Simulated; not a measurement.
Reaction (formal exchange of groups at the Si–C bond): `Cl[SiH2]C1=CS1` + `N/C(O)=C\O` → `O/C=C(\O)[SiH2]Cl` + `NC1=CS1`

Program: an electronic-structure code. Geometries: PBE0-D4/def2-TZVP. ΔE: electronic, gas phase. CCSD(T)/CBS adds triple-zeta CCSD(T) − MP2 to the extrapolated MP2 energy (def2 sets, frozen cores). Double bonds are as drawn, so ΔE can hold a change between cis and trans. Functionals use def2-TZVPP. B3LYP here is the variant with VWN-RPA as its local correlation; programs differ in this. One conformer a species, not always the lowest.

`Cl[SiH2]C1=CS1`:

```xyz
8

Cl    0.769   -1.615   -1.965
Si    0.284    0.227   -1.212
C    -0.153    0.052    0.550
C    -0.374   -0.470    1.698
S    -0.699    1.275    1.900
H    -0.883    0.762   -1.946
H     1.451    1.127   -1.331
H    -0.395   -1.359    2.305
```

`N/C(O)=C\O`:

Cartesian coordinates in Å:
```
N 0.634 0.165 -1.147
C -0.348 0.000 -0.157
O -1.641 -0.016 -0.619
C 0.019 -0.127 1.117
O 1.315 -0.104 1.520
H 0.517 1.042 -1.644
H 0.600 -0.583 -1.832
H -2.243 -0.135 0.123
H -0.685 -0.256 1.930
H 1.831 0.015 0.708
```

`O/C=C(\O)[SiH2]Cl`:

Z-matrix (Å, degrees):
```
Si
Cl 1 2.071
C 1 1.837 2 107.0
H 1 1.482 2 104.9 3 -121.2
H 1 1.480 2 109.9 3 119.0
C 3 1.339 1 122.4 2 132.6
O 3 1.386 1 121.3 2 -52.1
O 6 1.341 3 123.8 1 177.3
H 6 1.082 3 122.4 1 -2.0
H 7 0.962 3 109.2 1 38.6
H 8 0.968 6 107.2 3 1.3
```

`NC1=CS1`:

Z-matrix (Å, degrees):
```
N
C 1 1.342
H 1 1.006 2 116.4
H 1 1.007 2 117.1 3 142.3
C 2 1.284 1 152.3 3 -162.3
S 2 1.791 1 134.9 3 25.9
H 5 1.071 2 155.4 1 -0.6
```

Problem. Is it downhill or uphill in electronic energy at CCSD(T)/CBS, and by how much? (Estimate.)

Solution. The calculation gave: Uphill: ΔE = +2.1 kcal/mol.

Problem. What do these levels give: PBE0-D4, B3LYP-D4, PBE, r2SCAN, B3LYP, HF/def2-TZVPP, MP2/def2-TZVPP, CCSD(T)/def2-TZVPP, HF/def2-QZVPP, MP2/def2-QZVPP, HF/CBS(def2), MP2/CBS(def2)? (Best estimate.)

Solution. The program gave: PBE0-D4 -1.0, B3LYP-D4 -0.3, PBE -1.2, r2SCAN -0.8, B3LYP 0.0, HF/def2-TZVPP 1.8, MP2/def2-TZVPP 2.1, CCSD(T)/def2-TZVPP 2.8, HF/def2-QZVPP 1.5, MP2/def2-QZVPP 1.6, HF/CBS(def2) 1.4, MP2/CBS(def2) 1.4 kcal/mol.

Largest T1 diagnostic among the species: 0.013.

Wall-clock times of runs on species here (7 to 11 atoms): PBE0-D4/def2-TZVPP single point (4 runs), 2.4 to 5.5 s each; B3LYP-D4/def2-TZVPP single point (4 runs), 3.2 to 8 s each; MP2/def2-QZVPP single point (4 runs), 14 to 35 s each; PBE0-D4/def2-TZVP relaxation (4 runs), 23 s to 2 min each; PBE0-D4/def2-TZVP vibrational analysis (3 runs), 75 s to 3.8 min each; CCSD(T)/def2-TZVPP single point (4 runs), 37 s to 5.2 min each. They ran on 2 to 4 threads of Arm Neoverse N1 or Arm Neoverse V1. The hosts were shared, so the times are rough. The program was a development build.
